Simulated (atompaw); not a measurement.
# What one change does to a pseudopotential (curium, PAW (atompaw))

```
Element                 : Cm (Z = 96)
Generator               : atompaw 4.2.0.5
Type                    : PAW
Functional              : PBE
Relativity              : scalar-relativistic
Frozen core             : [Xe] 4f14 5d10
Valence charge          : 18
Reference configuration : 5f7 6s2 6p6 6d1 7s1.5 7p0 (charge +0.5)
Partial waves           : 6s (bound); 7s (bound); 6p (bound); 7p (bound, empty); 6d (bound); 6d channel at 4 Ry; 5f (bound); 5f channel at -0.1 Ry
Local potential         : troulliermartins scheme with l = 4 at 0 Ry, radius 2.20 bohr
Core correction         : smooth core density matched at 2.80 bohr
Augmentation charge     : gaussian compensation charge, radius 2.35 bohr; PAW radius 3.00 bohr; waves and projectors: bloechl
```

Change: local potential bessel scheme, radius 2.20 bohr.

Cutoffs: the cutoffs (Ry, on a coarse ladder) from which the occupation-weighted sum of valence levels, in a spherical-Bessel basis at the reference potential, stays within 10 and 1 mRy of its value at 400 Ry; they do not see the model core or the augmentation charge, which bear on the density cutoff.

**Question.** What does the change do?

**Answer.** The potential gets softer (50 Ry and 70 Ry → 30 Ry and 35 Ry); the range in which the s phases agree widens (upper end -0.2 → 3.1); the range in which the p phases agree widens (upper end 0.6 → at the end of the scan); neither file shows a bound ghost.

```tsv
quantity	base	changed
cutoff, loose	50 Ry	30 Ry
cutoff, tight	70 Ry	35 Ry
loose cutoff by channel (10 mRy a level)	s 40 Ry, p 30 Ry, d 30 Ry, f 40 Ry	s 12 Ry, p 12 Ry, d 10 Ry, f 21 Ry
bound ghosts	none	none
s: phases at 3.02 bohr within 0.05 rad from the reference energy up to (Ry; the scan ends near 5)	-0.2	3.1
p: phases at 3.02 bohr within 0.05 rad from the reference energy up to (Ry; the scan ends near 5)	0.6	to the end of the scan
d: phases at 3.02 bohr within 0.05 rad from the reference energy up to (Ry; the scan ends near 5)	to the end of the scan	to the end of the scan
f: phases at 3.02 bohr within 0.05 rad from the reference energy up to (Ry; the scan ends near 5)	1.4	1.2
lowest overlap eigenvalue by channel	s 0.12, p 0.27, d 0.47, f 1.00	s 0.44, p 0.59, d 0.78, f 0.92
```

 The cutoffs see the waves, projectors and local potential, not the compensation charge or the core.

Of two timed runs behind this, the shorter took 10 s of wall time and the longer 11 s, on one thread (processor not recorded).
